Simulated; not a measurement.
Cost and result for the atomization energy of C$_{4}$H$_{8}$O$_{2}$Si (`C#C[SiH](OC)OC`) (15 atoms, 14 bonds).

Cartesian coordinates in Å:
```
C 1.2823 2.0736 1.0544
C 0.6389 1.1357 0.6508
Si -0.3622 -0.2840 0.0676
O -0.9506 0.0011 -1.4190
C -1.7487 1.1130 -1.7537
O 0.5615 -1.6107 -0.0851
C 1.3545 -2.1497 0.9472
H 1.8537 2.9018 1.4075
H -1.4532 -0.4873 1.0541
H -2.6875 1.1188 -1.1887
H -1.2204 2.0539 -1.5671
H -1.9853 1.0499 -2.8166
H 0.7411 -2.4860 1.7907
H 1.8911 -3.0101 0.5453
H 2.0848 -1.4200 1.3126
```

The species carries charge 0 and has multiplicity 1. The geometry is a stationary point of PBE0-D4/def2-TZVP. It is one conformer, not always the lowest. Program: an electronic-structure code. All runs use 2 threads of an AMD EPYC 7R13 on a shared host and a share of an NVIDIA H100 80 GB. Times are those of one run each, without the atoms' runs, and a repeat can differ threefold. Electronic energies, without spin–orbit coupling; frozen cores. CCSD(T)/CBS adds CCSD(T) − MP2 in def2-TZVPP to the MP2 limit, and its time is that of the two runs behind it. T1 = 0.012. B3LYP takes the VWN-RPA correlation (the form of Gaussian; ORCA's B3LYP/G).

CCSD(T)/CBS is a level of theory with its own doubt, some kJ/mol a heavy atom from the limit and from the frozen cores, so smaller differences don't rank the functionals.

| level | functions | wall time | atomization (kcal/mol) | difference from CCSD(T)/CBS | per bond |
| --- | --- | --- | --- | --- | --- |
| B2PLYP/def2-TZVPP | 340 | 4 s | 1455.6 | -14.6 | -1.0 |
| PBE-D4/def2-TZVPP (with forces) | 340 | 5.5 s | 1496.9 | 26.7 | 1.9 |
| r2SCAN-D4/def2-TZVPP (with forces) | 340 | 6 s | 1470.6 | 0.4 | 0.0 |
| PBE0-D4/def2-TZVPP | 340 | 6 s | 1467.5 | -2.7 | -0.2 |
| MP2/def2-QZVPP | 652 | 6.5 s | 1487.3 | 17.1 | 1.2 |
| B3LYP-D4/def2-TZVPP (with forces) | 340 | 7 s | 1467.1 | -3.1 | -0.2 |
| ωB97M-V/def2-TZVPP (with forces) | 340 | 7.5 s | 1472.0 | 1.8 | 0.1 |
| ωB97X-V/def2-TZVPP | 340 | 9 s | 1468.9 | -1.3 | -0.1 |
| CCSD(T)/def2-TZVPP | 340 | 14 s | 1431.6 | -38.6 | -2.8 |
| CCSD(T)/CBS(def2) | – | 20 s | 1470.2 | 0.0 | 0.0 |

From PBE to PBE0 (25 % exact exchange), in def2-TZVPP and without D4, the atomization energy moves by −28.3 kcal/mol: exact exchange takes away binding that semilocal exchange gives to molecules. In def2-TZVPP, CCSD(T) changes the Hartree–Fock value by +361.2 kcal/mol (the triples alone add +23.1 kcal/mol) and MP2 changes it by +393.8 kcal/mol; breaking electron pairs costs correlation energy, which Hartree–Fock lacks. The D4 term adds +12.2 kcal/mol with B3LYP and +6.6 kcal/mol with PBE0; it sums over pairs of atoms, weighted by their polarisabilities, and B3LYP, whose exchange is more repulsive, gets the larger term.
